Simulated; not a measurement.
Born–Oppenheimer molecular dynamics of F₃GeHO (6 atoms, charge 0, multiplicity 1). It goes on from the last frame of an earlier run, with new velocities.

All numbers below come from an electronic-structure code, RKS PBE-D4/def2-SVP.

```yaml
ensemble: NVT, Nosé–Hoover chain
time_step: 0.5 fs
steps_asked: 100
set_temperature: 700 K
thermostat: time constant 100 fs, chain length 3 (defaults)
seed: 786526
```

First frame:

```xyz
6
Properties=species:S:1:pos:R:3
Ge -0.039 0.026 0.071
O -0.399 -0.078 1.766
H -0.123 -0.907 2.087
F 1.420 0.008 -0.928
F -0.489 1.535 -0.528
F -0.576 -1.575 -0.440
```

Problem. What does the run give?

Solution. All steps were run.

* steps done: 100
* time covered: 50 fs
* mean temperature over the second half: 1172 K
* spread of the potential energy over the second half: 16.2 meV per atom
* mean potential energy of the second half above the start: -41.9 meV per atom

The conserved energy stayed within 0.52 meV per atom of its start (net change 0.2 meV per atom), so the integration is sound. The mean temperature of the second half is 67 % above the set value. A run of 0.05 ps of so small a system gives no equilibrium averages.

Problem. What happens to the structure?

Solution. The same pairs are bonded in the first frame and the last. Pairs count as bonded within 1.25 times the sum of covalent radii (0.12 Å more for H–H). Another seed would give other details.

Problem. How do temperature and energy run in time?

Solution. 
```json
{"time (fs)": "0", "T (K)": "700", "potential energy less start (eV)": "0.000", "conserved less start (meV/atom)": "0.00"}
{"time (fs)": "1.5", "T (K)": "842", "potential energy less start (eV)": "-0.074", "conserved less start (meV/atom)": "-0.12"}
{"time (fs)": "3", "T (K)": "675", "potential energy less start (eV)": "0.015", "conserved less start (meV/atom)": "0.30"}
{"time (fs)": "4.5", "T (K)": "725", "potential energy less start (eV)": "-0.012", "conserved less start (meV/atom)": "0.22"}
{"time (fs)": "6", "T (K)": "870", "potential energy less start (eV)": "-0.090", "conserved less start (meV/atom)": "-0.24"}
{"time (fs)": "7.5", "T (K)": "626", "potential energy less start (eV)": "0.040", "conserved less start (meV/atom)": "0.29"}
{"time (fs)": "9", "T (K)": "629", "potential energy less start (eV)": "0.037", "conserved less start (meV/atom)": "0.06"}
{"time (fs)": "10.5", "T (K)": "688", "potential energy less start (eV)": "0.005", "conserved less start (meV/atom)": "-0.12"}
{"time (fs)": "12", "T (K)": "454", "potential energy less start (eV)": "0.129", "conserved less start (meV/atom)": "0.32"}
{"time (fs)": "13.5", "T (K)": "472", "potential energy less start (eV)": "0.119", "conserved less start (meV/atom)": "0.28"}
{"time (fs)": "15", "T (K)": "677", "potential energy less start (eV)": "0.010", "conserved less start (meV/atom)": "-0.18"}
{"time (fs)": "16.5", "T (K)": "558", "potential energy less start (eV)": "0.075", "conserved less start (meV/atom)": "0.24"}
{"time (fs)": "18", "T (K)": "654", "potential energy less start (eV)": "0.024", "conserved less start (meV/atom)": "0.15"}
{"time (fs)": "19.5", "T (K)": "882", "potential energy less start (eV)": "-0.095", "conserved less start (meV/atom)": "-0.17"}
{"time (fs)": "21", "T (K)": "777", "potential energy less start (eV)": "-0.038", "conserved less start (meV/atom)": "0.28"}
{"time (fs)": "22.5", "T (K)": "860", "potential energy less start (eV)": "-0.081", "conserved less start (meV/atom)": "0.28"}
{"time (fs)": "24", "T (K)": "1127", "potential energy less start (eV)": "-0.222", "conserved less start (meV/atom)": "-0.17"}
{"time (fs)": "25.5", "T (K)": "1045", "potential energy less start (eV)": "-0.177", "conserved less start (meV/atom)": "0.13"}
{"time (fs)": "27", "T (K)": "1059", "potential energy less start (eV)": "-0.185", "conserved less start (meV/atom)": "0.21"}
{"time (fs)": "28.5", "T (K)": "1242", "potential energy less start (eV)": "-0.282", "conserved less start (meV/atom)": "-0.21"}
{"time (fs)": "30", "T (K)": "1049", "potential energy less start (eV)": "-0.180", "conserved less start (meV/atom)": "0.25"}
{"time (fs)": "31.5", "T (K)": "1001", "potential energy less start (eV)": "-0.156", "conserved less start (meV/atom)": "0.30"}
{"time (fs)": "33", "T (K)": "1171", "potential energy less start (eV)": "-0.247", "conserved less start (meV/atom)": "-0.14"}
{"time (fs)": "34.5", "T (K)": "1031", "potential energy less start (eV)": "-0.174", "conserved less start (meV/atom)": "0.07"}
{"time (fs)": "36", "T (K)": "952", "potential energy less start (eV)": "-0.133", "conserved less start (meV/atom)": "0.31"}
{"time (fs)": "37.5", "T (K)": "1139", "potential energy less start (eV)": "-0.234", "conserved less start (meV/atom)": "-0.21"}
{"time (fs)": "39", "T (K)": "990", "potential energy less start (eV)": "-0.156", "conserved less start (meV/atom)": "0.26"}
{"time (fs)": "40.5", "T (K)": "1001", "potential energy less start (eV)": "-0.162", "conserved less start (meV/atom)": "0.33"}
{"time (fs)": "42", "T (K)": "1280", "potential energy less start (eV)": "-0.311", "conserved less start (meV/atom)": "-0.11"}
{"time (fs)": "43.5", "T (K)": "1280", "potential energy less start (eV)": "-0.313", "conserved less start (meV/atom)": "0.01"}
{"time (fs)": "45", "T (K)": "1288", "potential energy less start (eV)": "-0.317", "conserved less start (meV/atom)": "0.32"}
{"time (fs)": "46.5", "T (K)": "1559", "potential energy less start (eV)": "-0.464", "conserved less start (meV/atom)": "-0.26"}
{"time (fs)": "48", "T (K)": "1436", "potential energy less start (eV)": "-0.401", "conserved less start (meV/atom)": "0.20"}
{"time (fs)": "49.5", "T (K)": "1388", "potential energy less start (eV)": "-0.379", "conserved less start (meV/atom)": "0.29"}
```

The run took 4 min on 1 thread of Arm Neoverse V1, with other jobs on the host, peak memory 0.12 GiB.
